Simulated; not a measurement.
An input meant for BeMe(NH2) (CH5BeN) (charge 0, singlet).

```yaml
crystal:
  periodic: [false, false, false]
  atoms:
    - {symbol: Be, position_ang: [0.004399, 0.010837, -0.286510]}
    - {symbol: C, position_ang: [-0.003106, -0.011121, 1.399798]}
    - {symbol: H, position_ang: [0.080235, 0.987420, 1.838894]}
    - {symbol: H, position_ang: [0.821079, -0.607418, 1.805641]}
    - {symbol: H, position_ang: [-0.923958, -0.454352, 1.794514]}
    - {symbol: N, position_ang: [0.006812, 0.021179, -1.794929]}
    - {symbol: H, position_ang: [0.828422, 0.024746, -2.378022]}
    - {symbol: H, position_ang: [-0.813892, 0.028709, -2.379386]}
basis:
  gaussian: {orbitals: cc-pVTZ-PP}
hamiltonian: {xc: {name: PBE}, dispersion: d4}
accuracy: high
scf: {lower_state_search: full}
```

```sh
$ dft run in.yaml --threads 4 --pin off --events-out ev --progress --plain --max-ram 3916MiB
```

Shortened log:

```
Functional definition: PBE
Error: [file] the basis set cc-pVTZ-PP has no functions for Be
```

(1) What is wrong with this run?

Results:

(1) The basis set is misnamed or doesn't suit the job. The input was rejected before any iteration.

Timing: the calculation behind this (8 atoms in its input) lasted 0.05 s of wall time on 4 threads of AMD EPYC 9R45. The host was shared, and the program was a development build.
